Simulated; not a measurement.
The numbers below are computed, except where a source is named.
Fe+, 25 electrons, occupied as [Ar] 3d6 4s1. Level of theory: scalar-relativistic Kohn-Sham, AM05, spin-polarised, spherical densities, finite nucleus; open shells are filled with parallel spins first; Fermi nuclear charge, rms radius 3.7377 fm (a radial shooting solver on a logarithmic mesh with Libxc functionals).

Normalised radial functions P(r) = r R(r), r in bohr:

```
   r/bohr * 3s up (the largest magnitude, 1.24, reaches the edge; | marks zero)
 0.008763                             |    *
  0.01004                             |    *
   0.0115                             |     *
  0.01318                             |     *
   0.0151                             |      *
  0.01744                             |      *
  0.01998                             |       *
  0.02289                             |       *
  0.02622                             |       *
  0.03004                             |       *
  0.03442                             |       *
  0.03943                             |       *
  0.04554                             |      *
  0.05217                             |     *
  0.05977                             |   *
  0.06848                             | *
  0.07846                            *|
  0.08989                          *  |
   0.1038                       *     |
   0.1189                    *        |
   0.1363                 *           |
   0.1561               *             |
   0.1788               *             |
   0.2049               *             |
   0.2366                 *           |
   0.2711                     *       |
   0.3106                           * |
   0.3559                             |   *
   0.4077                             |          *
   0.4671                             |                *
   0.5394                             |                      *
    0.618                             |                         *
   0.7081                             |                          *
   0.8112                             |                         *
   0.9294                             |                      *
    1.065                             |                  *
     1.22                             |             *
    1.409                             |         *
    1.614                             |     *
    1.849                             |   *
    2.119                             | *
    2.427                             |*
    2.781                             *
    3.212                             *
     3.68                             *
    4.216                             *
     4.83                             *
    5.533                             *
    6.339                             *
    7.321                             *
    8.388                             *
     9.61                             *
    11.01                             *
```

3s up: eigenvalue -103.53 eV, 2 radial nodes at r = 0.0763, 0.328 bohr, <r> = 0.812 bohr, 90 % of the charge inside 1.22 bohr.

Run time: the calculation behind this took 0.14 s of wall time on one thread (processor not recorded).
